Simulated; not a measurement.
Reactions of `C=C[O][GaH2]`.

Program: an electronic-structure code. Geometries: PBE0-D4/def2-TZVP. ΔE: electronic, gas phase. CCSD(T)/CBS adds triple-zeta CCSD(T) − MP2 to the extrapolated MP2 energy (def2 sets, frozen cores). This one scheme is used for every species, atoms too. For atomizations the MP2-based limit and the directly extrapolated one differ by several kJ/mol either way, and by 10 to 25 for some Ge, Se and Sn compounds, so smaller differences from it don't rank the levels. DFT in def2-TZVPP. B3LYP here is the variant with VWN-RPA as its local correlation; programs differ in this. No spin–orbit coupling; open shells (•) take unrestricted orbitals. Spin–orbit coupling would lower the free atoms: a little for C, O; clearly for Ga. For Ga outer-core shells are correlated without core-valence functions, so the limit isn't a true one: a few kJ/mol of doubt a bond, and 10 to 20 or more in all where bonds break to atoms. Scalar relativity is left out up to krypton. Each species was taken in one conformer, which may not be the lowest. Close contacts that the SMILES don't draw, and that count in the energies: Ga···O 2.46 Å in `[CH2]1O[CH2][GaH]1`.

```tsv
reaction	PBE-D4 (kcal/mol)	B2PLYP (kcal/mol)	HF/CBS(def2) (kcal/mol)	B3LYP-D4 (kcal/mol)
`C=C[O][GaH2]` + `C=[CH][AlH][NH2]` → `[NH2][AlH][GaH2]` + `C=COC=C`	21.8	27.4	28.1	25.8
`C=C[O][GaH2]` + `CCC` → `C=CC(C)C` + `[OH][GaH2]`	-5.0	-5.7	-3.9	-4.7
`C=C[O][GaH2]` + `B[Si](C)(C)F` → `C[Si](C)(F)[GaH2]` + `BOC=C`	-24.8	-23.3	-21.7	-24.3
`C=C[O][GaH2]` → `[GaH2][CH]1CO1`	34.8	39.5	43.2	40.1
`C=C[O][GaH2]` → `[CH2]1O[CH2][GaH]1`	31.8	36.9	44.2	36.9
`C=C[O][GaH2]` + `CSC=O` → `O=C[S][GaH2]` + `C=COC`	4.1	5.3	4.4	4.8
`C=C[O][GaH2]` + `BN[SiH3]` → `BN([SiH3])C=C` + `[OH][GaH2]`	-3.1	-2.3	0.6	-2.3
`C=C[O][GaH2]` → 2 C• + Ga• + 5 H• + O•	785.2	762.1	555.4	767.6
`C=C[O][GaH2]` → `C=[C](O)[GaH2]`	17.1	19.7	22.0	19.2
`C=C[O][GaH2]` → `C[C](=O)[GaH2]`	8.6	11.8	14.1	11.6
```

Give the CCSD(T)/CBS values in the same order. (An estimate is asked.)

Computed: 27.5, -8.4, -23.2, 37.7, 34.6, 4.6, -4.2, 770.6, 17.9, 12.0 kcal/mol.

Largest T1 diagnostic: 0.017, for `C[C](=O)[GaH2]`.

Wall-clock times of runs on species here (5 to 15 atoms): PBE-D4/def2-TZVPP single point (19 runs), 0.85 to 5.5 s each on 2 to 4 threads, plus one NVIDIA H100 GPU for 2 of the runs; PBE0-D4/def2-TZVP vibrational analysis (17 runs), 32 s to 2.6 min each on 2 to 4 threads, plus one NVIDIA H100 GPU for 2 of the runs. They ran on various AMD EPYC, Arm Neoverse and Intel Xeon processors (where recorded). Some hosts and some GPUs were shared, and the program was a development build.
